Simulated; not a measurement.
Results of a calculation; reference values are marked as such.
Coulomb parameter of the 6d shell of the lawrencium ion Lr+ in the model configuration [Rn] 5f14 6d0.5 7s1.5, as a second difference U = [E(n + 0.5) + E(n - 0.5) - 2 E(n)] / (0.5)^2 with all orbitals relaxed. "Bare": the charge of the atom changes with n. "Screened": the 7s shell takes up the change at fixed total charge, which measures U(6d,6d) + U(7s,7s) - 2 U(6d,7s). Code: a radial shooting solver on a logarithmic mesh with Libxc functionals. Model: Dirac Kohn-Sham, PBEsol, spin-unpolarised, spherical densities, point nucleus; open shells are shared between the two j in proportion to 2j + 1.

case,configuration,E - E(n) (eV)
start,[Rn] 5f14 6d0.5 7s1.5,0.000
bare +0.5,[Rn] 5f14 6d1 7s1.5,-2.976
bare -0.5,[Rn] 5f14 7s1.5,4.858
screened +0.5,[Rn] 5f14 6d1 7s1,1.766
screened -0.5,[Rn] 5f14 7s2,-1.725

U(bare) = 7.529 eV, U(screened by 7s) = 0.163 eV.

Time and hardware: 5 timed runs behind this took 0.21 to 0.23 s of wall time each (median 0.23 s), on one thread (processor not recorded).
